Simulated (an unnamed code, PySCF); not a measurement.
Energy difference 5 R1 + R2 → P1 + P2 + P3 + 3 P4, each structure at its B3LYP-D3(BJ)/def2-SVP stationary point, reached from a drawn start (curvature not checked).
R1, H2 (SMILES [H][H]) (charge 0, multiplicity 1):
```xyz
2

H      0.00000     0.00000     0.38043
H      0.00000     0.00000    -0.38043
```
P1, H2O (SMILES O) (charge 0, multiplicity 1, Z-matrix in Å and degrees):
```
O
H 1 0.9667
H 1 0.9667 2 103.09
```
P2: HCl (SMILES Cl), charge 0, multiplicity 1.
P3, NH3 (SMILES N) (charge 0, multiplicity 1):
```xyz
4

N      0.000     0.000     0.306
H      0.000     0.937    -0.102
H      0.812    -0.469    -0.102
H     -0.812    -0.469    -0.102
```
P4: SiH4 (SMILES [SiH4]), charge 0, multiplicity 1.
R2: ClH8NOSi3 (SMILES [SiH3]N[SiH](Cl)O[SiH3]), charge 0, multiplicity 1.

P less R. No zero-point or thermal terms. One arrangement of each flexible species, with no search for the lowest.

Cores are frozen in the correlated methods. CBS(a, b) extrapolates the correlation energy as X⁻³ and adds the Hartree–Fock energy of set b.

Programs: unnamed code; PySCF for the D3/D4 terms. All values are computed, each at the level named.

PBE/def2-TZVPP gives 64.40 kcal/mol for the reaction energy.

Q: How do the other levels lie against it? Give each less PBE: PBE-D3(BJ)/def2-TZVPP, r2SCAN/def2-TZVPP, PBE0/def2-TZVPP, wB97M-V/def2-TZVPP, MP2/CBS(cc-pV(T+d)Z, cc-pV(Q+d)Z), MP2/CBS(cc-pV(T+d)Z, cc-pV(Q+d)Z) + ΔCCSD(T)/cc-pV(T+d)Z.

A: PBE-D3(BJ)/def2-TZVPP 4.93; r2SCAN/def2-TZVPP 12.34; PBE0/def2-TZVPP 0.04; wB97M-V/def2-TZVPP 11.27; MP2/CBS(cc-pV(T+d)Z, cc-pV(Q+d)Z) 21.55; MP2/CBS(cc-pV(T+d)Z, cc-pV(Q+d)Z) + ΔCCSD(T)/cc-pV(T+d)Z 12.30 kcal/mol. 6 of 6 lie above PBE; the widest gap is to MP2/CBS(cc-pV(T+d)Z, cc-pV(Q+d)Z).
